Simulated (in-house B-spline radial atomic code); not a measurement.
Atomic self-consistent-field run: the astatine ion At⁵⁺. Method: Dirac-Kohn-Sham relativistic LDA, spherical fractional occupations, Fermi nucleus of rms radius 5.53912 fm. Calculated with an all-electron radial atomic-structure program (B-spline basis).

Command:
```bash
python run_scf.py task.json out
```
Settings (nuclear radius in fm, mass in u):
```
Z                85
configuration    [Xe] 4f14 5d10 6s2
hamiltonian      dirac
method           lda_x_rel,vwn
spin_polarised   False
nucleus          fermi
rms_radius       5.53912
atomic_mass      209.98715
speed_of_light   137.035999084
```

Output (hartree, bohr):
```
 radial grid: 70 intervals, B-splines of order 8, outer radius 33.6842 bohr

 iter        energy (Eh)    residual
    1      -22845.929761    1.58e+00
    2      -22850.442904    2.67e-01
    3      -22851.726475    6.10e-02
    4      -22851.804680    2.31e-02
    5      -22851.811077    7.97e-03
    6      -22851.812459    1.31e-03
    7      -22851.812486    2.58e-04
    8      -22851.812488    9.93e-06
    9      -22851.812488    1.16e-07

 total energy                    -22851.81249
 kinetic                           26823.6767
 electron-nucleus                 -57902.3285
 Hartree                            8577.4760
 exchange-correlation               -350.6367

 first-order corrections (not in the total)
   Gaunt                            31.2598
   retardation                      -3.3191
   frequency dependence             -0.6578
   self-energy                      24.0459
   Uehling                          -5.3448
   Wichmann-Kroll                    0.2583
   recoil                            0.0352

 orbital      occ     eigenvalue          <r>       <r^2>       <1/r>       <r^4>     <1/r^2>       r_max    small
 1s1/2      2.000     -3491.6659    0.0153664 0.000328489     106.575 3.01065e-07     29370.7    0.009354  1.05e-01
 2s1/2      2.000      -634.8429    0.0638733  0.00489736      26.536 4.23785e-05     4374.06     0.05482  2.45e-02
 2p1/2      2.000      -611.3023    0.0521872  0.00342329      26.494 2.47203e-05     1381.88     0.03982  2.46e-02
 2p3/2      4.000      -517.1485    0.0614309  0.00459623       20.74 4.14469e-05     589.266     0.04786  2.14e-02
 3s1/2      2.000      -156.5178     0.165948   0.0316538     9.72562  0.00151787     1016.89      0.1542  8.29e-03
 3p1/2      2.000      -145.7168     0.156456    0.028624     9.64215  0.00130298     330.063      0.1433  8.25e-03
 3p3/2      4.000      -124.4670      0.17325   0.0348675     8.12799  0.00190327     142.799      0.1594  7.32e-03
 3d3/2      4.000      -106.6840     0.150016   0.0264113      8.0368   0.0012297     81.1777      0.1232  7.22e-03
 3d5/2      6.000      -102.1865     0.155082   0.0280963     7.70682  0.00137569     73.2248      0.1276  6.98e-03
 4s1/2      2.000       -38.3880     0.364381    0.150045     4.15046   0.0324209      269.47      0.3451  2.91e-03
 4p1/2      2.000       -33.6228      0.36424    0.151139     4.04441   0.0337057     86.2164      0.3417  2.82e-03
 4p3/2      4.000       -28.3026     0.399288    0.181188     3.51759   0.0482372      37.517      0.3742  2.45e-03
 4d3/2      4.000       -20.5171     0.400544    0.185214      3.3311   0.0536675     20.1737      0.3636  2.25e-03
 4d5/2      6.000       -19.5190     0.411564     0.19531     3.21476   0.0595715     18.1769      0.3734  2.16e-03
 5s1/2      2.000        -8.8201     0.789998     0.69872     1.77137    0.694678     62.5538      0.7381  8.40e-04
 5p1/2      2.000        -7.1037     0.834173    0.782992     1.65558    0.892148     18.7429      0.7678  7.52e-04
 5p3/2      4.000        -6.0049     0.918751    0.949495     1.46261     1.31424     8.22331      0.8421  6.35e-04
 4f5/2      6.000        -9.3239     0.414744     0.20421     2.90643   0.0785689     10.3707      0.3249  1.81e-03
 4f7/2      8.000        -9.0853     0.420622    0.209934     2.86235   0.0829724     10.0317      0.3293  1.78e-03
 5d3/2      4.000        -3.5392      1.08485     1.34294     1.21367     2.81228     3.54906      0.9475  4.55e-04
 5d5/2      6.000        -3.3906      1.11798     1.42591     1.17198     3.17025      3.1847       0.975  4.30e-04
 6s1/2      2.000        -2.5442      1.77614     3.50416    0.736019     17.1769     11.9976       1.646  1.92e-04

 Slater integrals (Eh)
   F0(5d3/2,5d3/2)               0.829718
   F2(5d3/2,5d3/2)               0.438422
   F0(5d3/2,5d5/2)               0.817088
   F2(5d3/2,5d5/2)               0.431511
   G2(5d3/2,5d5/2)               0.430650
   G4(5d3/2,5d5/2)               0.290646
   F0(5d3/2,6s1/2)               0.592136
   G2(5d3/2,6s1/2)               0.112013
   F0(5d5/2,5d5/2)               0.805157
   F2(5d5/2,5d5/2)               0.425737
   F4(5d5/2,5d5/2)               0.287229
   F0(5d5/2,6s1/2)               0.588484
   G2(5d5/2,6s1/2)               0.122380
   F0(6s1/2,6s1/2)               0.505823
```

Time taken, with all properties: 2.3 s on 1 thread of Arm Neoverse V1, on a shared host.

For the Dirac Hamiltonian the kinetic term is c α·p + (β - 1)c².
